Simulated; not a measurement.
Values are calculated unless marked as measured or tabulated.
Neutral flerovium, configuration [Rn] 5f14 6d9.5 7p4.5 (fractional occupations, a model configuration). Code: a radial shooting solver on a logarithmic mesh with Libxc functionals. Model: Dirac Kohn-Sham, PBE, spin-unpolarised, spherical densities, point nucleus; open shells are shared between the two j in proportion to 2j + 1.

Unscreened Slater integrals over Kohn-Sham orbitals (cm^-1). Large and small components are both included.

F0(7p3/2,7p3/2): 57354
F2(7p3/2,7p3/2): 30759
F0(7p3/2,7p1/2): 65177
G2(7p3/2,7p1/2): 28257
F0(7p3/2,6d5/2): 71241
F2(7p3/2,6d5/2): 22602
G1(7p3/2,6d5/2): 9051.4
G3(7p3/2,6d5/2): 7411.0
F0(7p3/2,6d3/2): 71762
F2(7p3/2,6d3/2): 21086
G1(7p3/2,6d3/2): 6847.2
G3(7p3/2,6d3/2): 5997.1
F0(7p1/2,7p1/2): 79122
F0(7p1/2,6d5/2): 93061
G3(7p1/2,6d5/2): 21421
F0(7p1/2,6d3/2): 94304
G1(7p1/2,6d3/2): 25105
F0(6d5/2,6d5/2): 127500
F2(6d5/2,6d5/2): 68276
F4(6d5/2,6d5/2): 46048
F0(6d5/2,6d3/2): 131560
F2(6d5/2,6d3/2): 70276
G2(6d5/2,6d3/2): 69839
G4(6d5/2,6d3/2): 47195
F0(6d3/2,6d3/2): 136130
F2(6d3/2,6d3/2): 73072

Run time: the run behind this took 0.24 s of wall time on one thread (processor not recorded).
